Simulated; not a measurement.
Two members of one family (AlH3 adduct), computed with an electronic-structure code in the gas phase. The two geometries come from different levels. Binding counts from free atoms in the multiplicity of their measured ground term, without zero-point energy. A dash marks a value that wasn't run or was left out as unsound. The structures are stationary points that may keep the symmetry of their start. Remarks come from the PBE and PBE0 runs and from stability tests at other levels; not every state was tested. HOMO above LUMO (over both spins in singlets and doublets, within one spin in higher multiplets; at PBE or PBE0), or a gap under 0.15 eV within one spin, warns that the state may not be the lowest or that an electron is smeared out.

First: Al(NHMe2)H3 (singlet, charge 0, r2SCAN-D4/def2-SVP geometry).

Cartesian coordinates in Å:
```
Al -1.4286 0.7872 0.8336
N -0.0048 0.0133 -0.4448
C 0.0954 -1.4514 -0.3227
C 1.2990 0.6773 -0.2586
H -0.3474 0.2356 -1.3849
H -0.8905 -1.9014 -0.5076
H 0.4002 -1.6980 0.7051
H 0.8342 -1.8694 -1.0282
H 2.0522 0.2986 -0.9715
H 1.1777 1.7617 -0.3862
H 1.6461 0.4860 0.7672
H -2.7081 -0.0726 0.3743
H -1.3811 2.3314 0.3862
H -0.7442 0.4019 2.2381
```

```csv
level,HOMO (eV),LUMO (eV),gap (eV),vertical triplet (eV),binding per atom (eV)
PBE-D4/def2-SVP,-6.02,-0.33,5.69,–,3.50
PBE-D4/def2-TZVP,-6.10,-0.70,5.40,–,3.48
r2SCAN-D4/def2-TZVP,-6.41,-0.17,6.24,5.97,3.45
PBE0-D4/def2-TZVP,-7.35,0.12,7.48,6.15,3.44
LC-ωPBE/def2-TZVP,-10.17,2.18,12.36,–,3.44
```

Remarks: gap within one spin near zero at PBE or PBE0 (triplet), HOMO above LUMO (triplet).

Second: Al(phosphinine)H3 (singlet, charge 0, PBE-D4/def2-SVP geometry).

```xyz
15

Al   -2.034    2.369    0.906
P    -0.459    0.539    0.237
C    -0.860   -1.047   -0.344
C     0.107   -1.984   -0.728
C     1.491   -1.737   -0.683
C     2.043   -0.521   -0.244
C     1.276    0.567    0.190
H    -1.929   -1.309   -0.402
H    -0.235   -2.969   -1.086
H     2.176   -2.536   -1.005
H     3.141   -0.420   -0.239
H     1.776    1.490    0.526
H    -1.088    3.041    2.025
H    -3.240    1.402    1.365
H    -2.166    3.116   -0.517
```

Estimate the same table for the second.


```json
{"level": "PBE-D4/def2-SVP", "HOMO (eV)": "-6.23", "LUMO (eV)": "-3.08", "gap (eV)": "3.15", "vertical triplet (eV)": "–", "binding per atom (eV)": "4.27"}
{"level": "PBE-D4/def2-TZVP", "HOMO (eV)": "-6.28", "LUMO (eV)": "-3.12", "gap (eV)": "3.16", "vertical triplet (eV)": "3.08", "binding per atom (eV)": "4.23"}
{"level": "r2SCAN-D4/def2-TZVP", "HOMO (eV)": "-6.54", "LUMO (eV)": "-3.06", "gap (eV)": "3.48", "vertical triplet (eV)": "3.00", "binding per atom (eV)": "4.14"}
{"level": "PBE0-D4/def2-TZVP", "HOMO (eV)": "-7.39", "LUMO (eV)": "-2.38", "gap (eV)": "5.02", "vertical triplet (eV)": "3.08", "binding per atom (eV)": "4.15"}
{"level": "LC-ωPBE/def2-TZVP", "HOMO (eV)": "-9.95", "LUMO (eV)": "-0.46", "gap (eV)": "9.49", "vertical triplet (eV)": "–", "binding per atom (eV)": "4.09"}
```

Wall-clock times: PBE-D4/def2-SVP single point (2 runs, 14 to 15 atoms), 0.85 to 3.4 s each; r2SCAN-D4/def2-SVP relaxation (14 atoms), 5.5 s; r2SCAN-D4/def2-TZVP single point (5 runs, 14 to 15 atoms), 2.9 to 50 s each; PBE-D4/def2-TZVP single point (4 runs, 14 to 15 atoms), 1.7 to 14 s each; PBE0-D4/def2-TZVP single point (6 runs, 14 to 15 atoms), 1.8 to 61 s each; LC-wPBE/def2-TZVP single point (3 runs, 14 to 15 atoms), 1.7 to 46 s each; PBE-D4/def2-SVP relaxation (15 atoms), 47 s. They ran on 4 threads of Arm Neoverse V2 or Intel Xeon at 2.5 GHz. Launch command of the longest: `dft run in.yaml --threads 4 --pin off --events-out ev --progress --plain --max-ram 4787MiB`. Each time covers all that its run computed. The hosts were shared, so the times are rough. The program was a development build.
